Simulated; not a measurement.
Reactions of CH7GaOSi, SMILES `[OH][GaH][CH2][SiH3]`.

Isolated molecules relaxed with PBE0-D4/def2-TZVP; ΔE leaves out vibrations. CCSD(T)/CBS is the MP2 limit (def2-TZVPP, def2-QZVPP) plus CCSD(T) − MP2 in def2-TZVPP, frozen cores. This one scheme is used for every species, atoms too. Double bonds are as drawn, so ΔE can hold a change between cis and trans. DFT in def2-TZVPP. No spin–orbit coupling; open shells (•) take unrestricted orbitals. Spin–orbit coupling would lower the free atoms: a little for C, O, Si; clearly for Ga. Elements past krypton have def2 core potentials. Bonds to Br, Ga, Sn are less sure, by a few kJ/mol each and by 10 to 20 or more in all where they break to atoms, as the def2 sets lack core-valence functions. Scalar relativity is left out up to krypton. One conformer a species, not always the lowest.

```
                                                                                             reaction  PBE0-D4 (eV)  B2PLYP (eV)  CCSD(T)/CBS(def2) (eV)
                                                  `[OH][GaH][CH2][SiH3]` → C• + Ga• + 7 H• + O• + Si•         36.41        36.31                   37.01
                                          `[OH][GaH][CH2][SiH3]` + HCl → `[SiH3][CH2][GaH][Cl]` + H₂O         -0.73        -0.65                   -0.68
`[OH][GaH][CH2][SiH3]` + `[CH3][SnH2][CH2][AlH2]` → `[CH3][SnH2][CH2][SiH3]` + `[OH][GaH][CH2][AlH2]`         -0.04        -0.05                   -0.03
                                           `[OH][GaH][CH2][SiH3]` + HBr → `[OH][GaH][Br]` + `C[SiH3]`         -1.44        -1.48                   -1.37
                            `[OH][GaH][CH2][SiH3]` + `CO/C=C/O` → `O/C=C/[SiH3]` + `CO[CH2][GaH][OH]`          0.20         0.16                    0.21
          `[OH][GaH][CH2][SiH3]` + `[OH][Al]([F])[SH]` → `[OH][GaH][SH]` + `[OH][Al]([F])[CH2][SiH3]`         -0.05        -0.05                    0.02
```

Largest T1 diagnostic: 0.014, for `[OH][GaH][SH]`.

Wall-clock times of runs on species here (2 to 14 atoms): CCSD(T)/def2-QZVPP single point (3 runs), 0.95 to 6.5 s each on 2 threads; MP2/def2-QZVPP single point (12 runs), 3.8 to 32 s each on 2 to 4 threads, plus one NVIDIA H100 GPU for one of the runs; PBE0-D4/def2-TZVP relaxation (16 runs), 0.65 s to 1.8 min each on 2 to 4 threads, plus one NVIDIA H100 GPU for one of the runs; PBE0-D4/def2-TZVP vibrational analysis (9 runs), 0.8 s to 2.8 min each on 2 to 4 threads. They ran on various AMD EPYC, Arm Neoverse and Intel Xeon processors (where recorded). Some hosts and some GPUs were shared with other jobs. The program was a development build.
